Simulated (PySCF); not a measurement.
C2H5NO2Si, SMILES [Si@@H]1(OCN=C1)O. Heavy atoms are numbered as in [OH:1][Si@@H:2]1[CH:3]=[N:4][CH2:5][O:6]1. Hydrogens are named by the atom that carries them.

The structure is a stationary point at ωB97X-D3(BJ)/def2-SVP. The structure was generated by enumeration; whether it is a known compound was not checked. One conformer was computed; it need not be the lowest.

Computed with PBE/def2-TZVP (PySCF).

ESP charges are fitted to the potential on shells at 1.4 to 2.0 van der Waals radii. Atomic charges (e), one atom of each kind:

| atom | meta-Löwdin | IAO | ESP fit | Mulliken | Löwdin |
|---|---|---|---|---|---|
| O1 (OH) | -0.72 | -0.76 | -0.67 | -0.47 | -0.09 |
| Si2 (SiH) | 1.06 | 1.20 | 0.65 | 0.46 | 0.05 |
| C3 (CH) | -0.25 | -0.31 | 0.01 | (withheld) | -0.33 |
| N4 | -0.21 | -0.24 | -0.41 | -0.14 | 0.11 |
| C5 (CH2) | 0.06 | 0.02 | 0.11 | (withheld) | -0.38 |
| O6 | -0.59 | -0.63 | -0.39 | -0.32 | 0.10 |
| H on O1 | 0.35 | 0.37 | 0.44 | (withheld) | 0.18 |
| H on Si2 | -0.10 | -0.14 | -0.07 | -0.03 | -0.03 |
| H on C3 | 0.13 | 0.16 | 0.09 | (withheld) | 0.12 |
| H on C5 | 0.13 | 0.16 | 0.11 | (withheld) | 0.13 |

Task: Fill in the missing entries. (An estimate is asked for; the answer gives what the named calculation found.)

Result: 
- C3 (CH), Mulliken: -0.21
- C5 (CH2), Mulliken: 0.03
- H on O1, Mulliken: 0.31
- H on C3, Mulliken: 0.12
- H on C5, Mulliken: 0.12

Task: Give the Mayer and Wiberg (Löwdin basis) orders of the bonds. (Estimate from the structure and the level; the computed values follow.)

Result: 
| bond | Mayer | Wiberg |
|---|---|---|
| O1–Si2 | 1.27 | 1.71 |
| Si2–C3 | 0.94 | 1.05 |
| C3–N4 | 1.91 | 2.26 |
| N4–C5 | 1.05 | 1.38 |
| Si2–O6 | 1.15 | 1.48 |
| C5–O6 | 1.02 | 1.50 |
